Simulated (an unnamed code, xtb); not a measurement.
**C2H4AlB: which of two isomers lies lower**

Structure I: `[BH]1C=[CH][AlH]1`, a singlet. Structure II: `[AlH2][B]1C=C1`, a singlet. Both are isolated molecules in the gas phase, relaxed with PBE0-D3(BJ)/def2-SVP; the shapes shown needn't be the lowest conformers.

I (Å):

```json
{"atom": "C", "x (Å)": "-0.8630", "y (Å)": "-0.9675", "z (Å)": "-0.3053"}
{"atom": "C", "x (Å)": "-0.2520", "y (Å)": "0.2692", "z (Å)": "-0.3266"}
{"atom": "Al", "x (Å)": "-1.9610", "y (Å)": "1.1567", "z (Å)": "-0.6409"}
{"atom": "B", "x (Å)": "-2.3128", "y (Å)": "-0.7229", "z (Å)": "0.1629"}
{"atom": "H", "x (Å)": "-2.9601", "y (Å)": "-1.4497", "z (Å)": "0.8757"}
{"atom": "H", "x (Å)": "-0.3157", "y (Å)": "-1.9194", "z (Å)": "-0.3955"}
{"atom": "H", "x (Å)": "0.8389", "y (Å)": "0.3784", "z (Å)": "-0.2495"}
{"atom": "H", "x (Å)": "-2.3449", "y (Å)": "2.4251", "z (Å)": "-1.5203"}
```

II (Å):

```yaml
atoms:
  - { symbol: C, position_ang: [-0.4897, 1.3110, -0.1033] }
  - { symbol: C, position_ang: [0.1800, 0.4054, -0.8288] }
  - { symbol: Al, position_ang: [-2.7397, -1.3475, -0.0982] }
  - { symbol: B, position_ang: [-1.1635, -0.0026, -0.3226] }
  - { symbol: H, position_ang: [-2.7888, -2.3655, 1.1301] }
  - { symbol: H, position_ang: [-3.9406, -1.3958, -1.1484] }
  - { symbol: H, position_ang: [-0.3936, 2.3279, 0.2819] }
  - { symbol: H, position_ang: [1.1238, 0.2759, -1.3620] }
```

Runs give these differences E(II) − E(I): GFN2-xTB +0.5 kcal/mol; HF/STO-3G −5.1 kcal/mol (at GFN2-xTB geometries); r2SCAN-D4/def2-SVP +3.9 kcal/mol (at GFN2-xTB geometries).

**Question.** Which of the two would you expect CCSD(T)/def2-TZVP electronic energies to favour?

**Answer.** Structure I; the calculation gives E(II) − E(I) = +4.0 kcal/mol.

Level by level:

```tsv
level	geometry	E(II) − E(I) (kcal/mol)	departure from the last row (kcal/mol)	job, with rough time for the two
GFN2-xTB	GFN2-xTB	+0.5	−3.5	optimisation
HF/STO-3G	GFN2-xTB	−5.1	−9.1	single point, 1.3 s
r2SCAN-D4/def2-SVP	GFN2-xTB	+3.9	−0.2	single point, 6.9 s
PBE0-D3(BJ)/def2-SVP	PBE0-D3(BJ)/def2-SVP	+1.7	−2.3	optimisation, 3.5 min
HF/def2-TZVP	PBE0-D3(BJ)/def2-SVP	−1.5	−5.6	part of the CCSD(T) run
MP2/def2-TZVP	PBE0-D3(BJ)/def2-SVP	+3.2	−0.9	part of the CCSD(T) run
CCSD(T)/def2-TZVP	PBE0-D3(BJ)/def2-SVP	+4.0		single point, 76 s
```

As drawn, II has 1 C–B, 1 Al–H in place of 1 C–Al, 1 B–H. Structure I has a 4-membered ring, II a 3-membered ring.

HF/STO-3G, HF/def2-TZVP put the two in the other order. The largest departure from CCSD(T)/def2-TZVP is that of HF/STO-3G, 9.1 kcal/mol.

With harmonic frequencies from PBE0-D3(BJ)/def2-SVP (ideal gas, rigid rotor, one conformer each, 298.15 K, 1 atm): on the last row, ΔE + ΔZPE = +2.4, ΔH = +2.9, ΔG = +2.1 kcal/mol.

The correlated steps freeze 8 core orbitals. Mirror images aren't counted in ΔG. Codes used: unnamed code, xtb 6.7.1; the last row on 2 threads of AMD EPYC (Zen 3) on a shared host.
